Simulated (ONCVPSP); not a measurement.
How hard is this mendelevium ONCV potential?

ONCVPSP 4.0.1 input, shortened (lines: element, Z, core and valence counts, functional; n l f; lmax; l rc ep ncon nbas qcut; lloc lpopt rc5 dvloc0; l nproj debl; icmod fcfact rcfact), PBEsol, fully relativistic:

```
  Md 101.00   13    5  -116133      upf
    1    0    2.00
    2    0    2.00
    2    1    6.00
    3    0    2.00
    3    1    6.00
    3    2   10.00
    4    0    2.00
    4    1    6.00
    4    2   10.00
    4    3   14.00
    5    0    2.00
    5    1    6.00
    5    2   10.00
    5    3   13.00
    6    0    2.00
    6    1    6.00
    7    0    1.00
    7    1    1.00
    3
    0    2.20    0.00    3    6    7.20
    1    2.40    0.00    4    9    5.40
    2    2.30    0.42    5    8    5.00
    3    0.95    0.00    4    7   13.30
    4    5    0.95    0.00
    0    2    2.10
    1    2    0.40
    2    3    0.50
    3    1    0.90
    1    0.40    0.00
```

Open shells are filled in proportion to 2j + 1.

In the d channel the program set the typed energies aside and used 0.050, 0.550, 1.050 Ha (j = l + 1/2; the other j can differ).

Q: For each optimised wave give the share of its norm inside rc, the residual kinetic energy above qcut (Ha) and the cutoffs (Ha) for errors of 10, 1, 0.1 and 0.01 mHa per electron.

A:

| wave | norm inside rc | residual KE | 10 mHa | 1 mHa | 0.1 mHa | 0.01 mHa |
| --- | --- | --- | --- | --- | --- | --- |
| 6s | 0.980 | 9.8e-08 | 9.5 | 13.1 | 15.7 | 17.9 |
| 7s | 0.095 | 2.7e-09 | 7.4 | 12.7 | 16.2 | 19.1 |
| 6p j=3/2 | 0.893 | 1.3e-06 | 4.6 | 5.9 | 10.2 | 12.8 |
| 7p j=3/2 | 0.024 | 4.7e-07 | 2.8 | 4.4 | 6.0 | 11.3 |
| 6p j=1/2 | 0.970 | 2.6e-07 | 7.3 | 9.4 | 11.1 | 12.7 |
| 7p j=1/2 | 0.043 | 3.8e-07 | 4.6 | 6.9 | 8.8 | 10.4 |
| d projector 1 j=5/2 | 0.069 | 1.1e-05 | 3.1 | 5.0 | 6.8 | 13.2 |
| d projector 2 j=5/2 | 0.110 | 2.7e-05 | 4.2 | 6.0 | 7.8 | 16.3 |
| d projector 3 j=5/2 | 0.082 | 4.4e-05 | 4.7 | 6.4 | 9.6 | 22.4 |
| d projector 1 j=3/2 | 0.317 | 3.4e-05 | 4.7 | 6.6 | 8.6 | 32.8 |
| d projector 2 j=3/2 | 0.106 | 2.2e-05 | 4.7 | 6.6 | 8.4 | 14.8 |
| d projector 3 j=3/2 | 0.078 | 3.6e-05 | 5.1 | 6.9 | 9.1 | 20.2 |
| 5f j=7/2 | 0.457 | 1.0e-03 | 72.5 | 88.5 | 201.3 | 237.0 |
| 5f j=5/2 | 0.488 | 1.3e-03 | 74.0 | 90.4 | 205.5 | 240.1 |

The occupied waves need 90 Ha and 205 Ha for 1 and 0.1 mHa. Note: ghosts flagged at negative energy: s at -384.3 eV, p3/2 at -155.0 eV, p1/2 at -71.6 eV; GHOST(+) flagged for d5/2 at 68.1 eV, d3/2 at 97.3 eV. A true bound ghost makes a file unfit for plane-wave use.

Run time: the ONCVPSP run behind this took 9.7 s on one thread (processor not recorded).
